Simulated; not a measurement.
# What each rung costs, and what it gives

Saddle point of CH$_{6}$BClO$_{2}$, singlet (BH₂ClO₂ ([OH][B]([OH])[Cl]) + CH₄ → CH₅BO₂ ([CH3][B]([OH])[OH]) + HCl; bonds formed: B1–C6, Cl2–H5; bonds broken: B1–Cl2, H5–C6), PBE0-D4/def2-TZVP structure:

B1  (-0.407, 0.373, 0.185)
Cl2  (1.138, 1.728, -0.888)
O3  (-1.498, 0.443, -0.630)
O4  (-0.434, 0.684, 1.505)
H5  (0.930, 0.153, -0.389)
C6  (0.608, -1.066, -0.015)
H7  (-1.287, 0.575, -1.557)
H8  (-1.060, 1.388, 1.694)
H9  (0.696, -1.513, -1.004)
H10  (-0.200, -1.574, 0.519)
H11  (1.514, -1.192, 0.578)
(Å)

Barriers are electronic and count from the start structure reached by relaxing down the imaginary mode.

Program: an electronic-structure code. Basis: as named in each row. Cores are frozen in the correlated methods. B3LYP uses VWN-RPA correlation. Extrapolation: Hartree–Fock as exp(−7.88 √X), correlation as X^−2.97.

Times are rough, for one single point on 8 threads of a shared host (Arm Neoverse V1).

The estimate by CCSD(T) at an estimated basis limit (MP2 extrapolated from triple and quadruple zeta, plus CCSD(T) − MP2 in triple zeta) is 57.84 kcal/mol.

| method | basis | time (s) | barrier (kcal/mol) | method less estimate |
| --- | --- | --- | --- | --- |
| HF | STO-3G | under 1 | 102.57 | 44.73 |
| PBE-D4 | STO-3G | under 1 | 71.23 | 13.40 |
| SPW92 | def2-SVP | under 1 | 38.04 | -19.80 |
| B3LYP-D4 | 6-31G | under 1 | 55.65 | -2.19 |
| PBE-D4 | def2-SVP | under 1 | 47.06 | -10.77 |
| PBE0-D4 | def2-SVP | under 1 | 51.30 | -6.53 |
| SPW92 | def2-TZVPP | under 1 | 39.78 | -18.06 |
| PBE-D4 | def2-TZVPP | 1 | 48.80 | -9.04 |
| BLYP-D4 | def2-TZVPP | 1 | 54.19 | -3.65 |
| B3LYP-D4 | def2-TZVPP | 2 | 56.89 | -0.95 |
| BHLYP-D4 | def2-TZVPP | 2 | 61.65 | 3.81 |
| PBE0-D4 | def2-TZVPP | 2 | 52.55 | -5.29 |
| CAM-B3LYP-D4 | def2-TZVPP | 2 | 58.23 | 0.39 |
| wB97M-V | def2-SVP | 2 | 54.67 | -3.16 |
| r2SCAN-D4 | def2-TZVPP | 3 | 51.58 | -6.26 |
| r2SCAN0-D4 | def2-TZVPP | 3 | 54.16 | -3.68 |
| CCSD(T) | def2-SVP | 3 | 63.14 | 5.30 |
| B2PLYP | def2-TZVPP | 4 | 58.85 | 1.01 |
| PBE-QIDH | def2-TZVPP | 4 | 55.97 | -1.86 |
| RPA on PBE | def2-TZVPP | 4 | 59.79 | 1.95 |
| wB97X-V | def2-TZVPP | 4 | 57.74 | -0.10 |
| B97M-V | def2-TZVPP | 6 | 56.77 | -1.06 |
| wB97M-V | def2-TZVPP | 6 | 56.61 | -1.23 |
| MP2 | def2-QZVPP | 14 | 56.52 | -1.32 |
| CCSD(T) | def2-TZVPP | 100 | 59.05 | 1.22 |

All methods are single points on the PBE0-D4 structures.

T1 diagnostic: at most 0.012.

Labels in which every atom is bracketed show which atoms are joined, not bond orders.
